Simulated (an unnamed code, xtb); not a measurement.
Relative energy of two structures of CH3F2LiSi

We compare I, `[Li][Si](C)(F)F`, a singlet, with II, a singlet given by its coordinates. Both are isolated molecules in the gas phase, relaxed with B3LYP/6-31G*.

I (Å):

```xyz
8

C     0.1104   -1.3156    0.0877
F    -1.2539    0.3817    1.8294
F     0.8245    1.3211    0.6479
Li   -2.0030    1.5457   -1.3548
Si   -0.5365    0.4487    0.3524
H     0.7148   -1.3785   -0.8265
H     0.7352   -1.6391    0.9302
H    -0.7200   -2.0268   -0.0114
```

II (Å):

```yaml
atoms:
  - { symbol: C, position_ang: [-0.4590, -0.2156, 1.2710] }
  - { symbol: F, position_ang: [0.5639, 0.5178, -1.1325] }
  - { symbol: F, position_ang: [0.5734, -2.0105, -0.8376] }
  - { symbol: Li, position_ang: [0.5269, 1.4273, 0.4633] }
  - { symbol: Si, position_ang: [-0.3585, -0.7554, -0.4227] }
  - { symbol: H, position_ang: [0.1828, -0.7354, 1.9892] }
  - { symbol: H, position_ang: [-1.4737, -0.1148, 1.6644] }
  - { symbol: H, position_ang: [-1.5643, -0.7645, -1.2882] }
```

Close contacts (Å): C1–Li4 2.08, C1–Si5 1.78, F2–Li4 1.84, F2–Si5 1.73, F3–Si5 1.62, Li4–Si5 2.52, C1–H6 1.09, C1–H7 1.09, Si5–H8 1.48.

Problem. Estimate which is lower in electronic energy at CCSD(T)/def2-TZVP, and by roughly how much.

Solution. The CCSD(T)/def2-TZVP calculation puts structure II lower, by 8.5 kcal/mol.

Level by level:

| level | geometry | E(II) − E(I) (kcal/mol) | departure from the last row (kcal/mol) | job, with rough time for the two |
| --- | --- | --- | --- | --- |
| B3LYP/6-31G* | B3LYP/6-31G* | −10.7 | −2.2 | optimisation, 45 s |
| HF/def2-TZVP | B3LYP/6-31G* | −5.8 | +2.6 | part of the CCSD(T) run |
| MP2/def2-TZVP | B3LYP/6-31G* | −10.7 | −2.2 | part of the CCSD(T) run |
| CCSD(T)/def2-TZVP | B3LYP/6-31G* | −8.5 |  | single point, 96 s |

None of the levels shown reverses the order. The largest departure from CCSD(T)/def2-TZVP is that of HF/def2-TZVP, 2.6 kcal/mol. Levels run at GFN2-xTB geometries aren't shown.

With harmonic frequencies from B3LYP/6-31G* (ideal gas, rigid rotor, one conformer each, 298.15 K, 1 atm): on the last row, ΔE + ΔZPE = −10.0, ΔH = −10.5, ΔG = −9.1 kcal/mol.

The correlated steps freeze 8 core orbitals; the last core shell of Li is correlated, in a basis made for valence electrons. Mirror images aren't counted in ΔG. Programs: unnamed code; the last row on 2 threads of Arm Neoverse V1 on a shared host.
